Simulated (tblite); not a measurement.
C₅H₁₃FOSi₂.
SMILES with atom numbers: `[CH3:1]/[C:2](=[CH:3]\[CH2:4][SiH3:5])[O:6][SiH2:7][CH2:8][F:9]` (hydrogens: H10, H11, H12 on C1; H13 on C3; H14, H15 on C4; H16, H17, H18 on Si5; H19, H20 on Si7; H21, H22 on C8)

Computed geometry: GFN2-xTB, gas phase.

**Question.** Give the optimised bond lengths and angles.

**Answer.** 
| bond | length (bohr) |
| --- | --- |
| C1–C2 | 2.824 |
| C2=C3 | 2.514 |
| C3–C4 | 2.812 |
| C4–Si5 | 3.613 |
| C2–O6 | 2.588 |
| O6–Si7 | 3.052 |
| Si7–C8 | 3.604 |
| C8–F9 | 2.611 |
| C1–H10, C1–H11, C1–H12 | 2.055 |
| C3–H13 | 2.043 |
| C4–H14, C4–H15 | 2.059 |
| Si5–H16, Si5–H17, Si5–H18 | 2.766 |
| Si7–H19, Si7–H20 | 2.770 |
| C8–H21, C8–H22 | 2.064 |

Bonds in one row agree within 0.02 bohr and their mean is given. A selection of angles:
| angle | degrees |
| --- | --- |
| C1–C2–C3 | 126.6 |
| C1–C2–O6 | 115.8 |
| C3–C2–O6 | 117.5 |
| C2–C3–C4 | 127.0 |
| C3–C4–Si5 | 110.2 |
| C2–O6–Si7 | 133.9 |
| O6–Si7–C8 | 100.9 |
| Si7–C8–F9 | 109.6 |

Dihedral angles: C1–C2–C3–C4 2° (synperiplanar); C2–C3–C4–Si5 91° (anticlinal); C1–C2–O6–Si7 -10° (synperiplanar); C2–O6–Si7–C8 -179° (antiperiplanar); O6–Si7–C8–F9 180° (antiperiplanar). The mirror-image conformer, all signs reversed, is as good.

Si5 (SiH3 silicon) is tetrahedral (angles from 108.6° to 110.1°). The C–C distances run from 1.330 Å (C2=C3, drawn double) to 1.494 Å (C1–C2, drawn single), a spread of 0.164 Å. Si7 (oxygen-bound silicon) is distorted tetrahedral (angles from 100.9° to 113.1°). Of the pairs four or more bonds apart, H11···H14 is among the closest relative to their van der Waals radii: 2.14 Å, 89 % of the sum of Bondi's values.

Point group: C1 (no symmetry element, even within 0.4 Å). Its GFN2-xTB frequencies are all real (lowest 23 cm⁻¹). The numbers are those of one conformer. 3 starts were optimised and ended at 0.00, 2.24 and 2.42 kcal/mol (GFN2-xTB); the lowest of these is shown.

Wall-clock times with 22 atoms in the input: GFN2-xTB harmonic vibrations run, 0.93 s; GFN2-xTB geometry optimisation, 2 s. They ran on one thread of Arm Neoverse V2. This isn't a like-for-like benchmark. The hosts were shared with other jobs, which can slow a run.
